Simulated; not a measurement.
**Abstraction of F: C3H4AlF + GeHF2 → C3H4Al + GeHF3**

Species: C3H4AlF `C#[C][Al]([CH3])[F]`, singlet; GeHF2 `[F][GeH][F]`, doublet; C3H4Al `C#[C][Al][CH3]`, doublet; GeHF3 `[F][GeH]([F])[F]`, singlet. A radical takes F: the energy is the difference in strength between the Al–F bond broken and the Ge–F bond made.

Shapes, held fixed at every level: PBE0-D4/def2-TZVP. Programs: an electronic-structure code. Electronic energies: no zero-point or thermal term.

| level | kind | ΔE (kJ/mol) | less CCSD(T)/def2-TZVPP | core time (sum over the molecules) |
| --- | --- | --- | --- | --- |
| SPW92/def2-TZVPP | LDA | +114.5 | +4.6 | 16 s |
| PBE-D4/def2-TZVPP | GGA | +118.4 | +8.5 | 26 s |
| B3LYP-D4/def2-TZVPP | global hybrid | +127.7 | +17.8 | 43 s |
| BHLYP-D4/def2-TZVPP | global hybrid | +122.2 | +12.3 | 35 s |
| wB97M-V/def2-TZVPP | range-separated hybrid | +132.9 | +23.0 | 1.8 min |
| B2PLYP/def2-TZVPP | double hybrid | +122.9 | +13.0 | 54 s |
| CCSD(T)/def2-TZVPP | coupled cluster or CI | +109.9 | 0.0 | 6.8 min |

The highest level, CCSD(T)/def2-TZVPP, gives ΔE = +109.9 kJ/mol; the levels span +109.9 to +132.9. The column of differences is taken from that level and isn't an error. No measured value is set beside it here. Open shells run unrestricted unless RO is named. Relativity is left out for Ge unless named. Correlated rows may include outer-core shells of Ge, which these sets cover unevenly. Core time is wall time times threads, on shared x86 and Arm servers, and rough.

Timing: 31 timed runs behind this (inputs of 4 to 9 atoms) took 0.85 s to 3.5 min of wall time each (median 4.4 s), on 2 threads of AMD EPYC 7R13 (where recorded), plus one NVIDIA H100 GPU for 2 of the runs. Some hosts and some GPUs were shared, and the program was a development build.
